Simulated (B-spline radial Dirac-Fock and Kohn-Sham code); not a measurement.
## X-ray emission lines of Ra⁵²⁺

System: Ra⁵²⁺, configuration [Ar] 3d10 4s2 4p6.

The run's input, task.json:

```json
{"items": [{
  "Z": 88,
  "q": 52,
  "cfg": [[1, 0, 2], [2, 0, 2], [2, 1, 6], [3, 0, 2], [3, 1, 6], [3, 2, 10], [4, 0, 2], [4, 1, 6]],
  "A": 226,
  "rrms": 5.7211,
  "do": ["binding"]
}]}
```

Run with: `python xray_run.py task.json out`

Method: Dirac-Fock ΔSCF + Breit + QED. Computed with a B-spline atomic structure program. A line energy is the difference of two single-hole energies; the list is a selection of electric-dipole transitions between resolved j subshells. Correlation energy is missing from these numbers.

```csv
line,energy (eV),wavelength (Å)
K-N3,103590.7,0.11969
K-N2,103352.2,0.11996
K-M3,100267.9,0.12365
K-M2,99542.0,0.12455
K-L3,88476.3,0.14013
K-L2,85431.3,0.14513
L1-N3,18908.1,0.65572
L1-N2,18669.6,0.66410
L2-N1,17764.2,0.69794
L1-M3,15585.3,0.79552
L2-M4,15349.3,0.80775
L1-M2,14859.4,0.83438
```
